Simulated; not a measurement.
Trial structure: [BaF2]+ (intended: bonds Ba1–F2, Ba1–F3), positions of Ba1 and F2 exchanged.

```xyz
3

Ba    -0.2644     1.5739    -1.3831
F      0.0000     0.0000     0.0000
F      0.2644    -1.5739     1.3831
```
Charge +1, spin multiplicity 2.

Task: What does the optimisation end at, by PBE/def2-TZVP with def2 ECPs, unrestricted as run?

Result: After 3 energy evaluations the energy has fallen by 0.07 kJ/mol and it ends as a complex of BaF + F (closest contact F2···F3 2.1 Å, total charge +1). The end point (C∞v): saddle of order 2, 50i, 50i cm⁻¹. The lowest imaginary mode moves mainly F2, F3. The symmetry of the start probably held the run here.
Displaced along the imaginary mode, the structure relaxes by a further 99.2 kJ/mol and now the intended bonds are there. Newly counted as bonds: Ba1–F3 (4.24 → 2.33 Å). The end point (C2v): minimum.

Final geometry:
Bond lengths (Å): Ba1–F2 2.329, Ba1–F3 2.329; angles (°): F2–Ba1–F3 51.4.

At the end point <S²> = 0.75. Spin–orbit coupling is left out, which matters for heavy atoms. At the first point: Which piece holds the charge and spin is not read from the run. Bonds are judged by distance (1.2 times the sum of covalent radii, 1.32 for bridging hydrogen, 1.5 where pieces are held stiffly; atoms across a flat four-ring of two O, N, S or halogen bridges, and doubly bridged s-block atoms, are not joined).
